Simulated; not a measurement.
Question: Name a neutral molecule of B, C, N and H with HOMO–LUMO gap (ωB97M-V/def2-TZVPP) between 11.35 and 11.65 eV and HOMO–LUMO gap (PBE0/def2-TZVPP) between 7.35 and 7.65 eV (PBE0-D4/def2-TZVP geometry).

Answer: `CC1(C)BN1` (11.52 eV, 7.47 eV); `CN1BC1` (11.53 eV, 7.50 eV); `CCN1BC1` (11.48 eV, 7.47 eV); `BN(C)CN` (11.62 eV, 7.52 eV); `NBCCN` (11.51 eV, 7.64 eV). Other molecules can fit too; these were computed, each in one conformer that needn't be the lowest.

Wall time of a run on species here: PBE0-D4/def2-TZVP vibrational analysis, 1.7 min. It ran on 2 threads of Arm Neoverse V2. Shared host; development build.
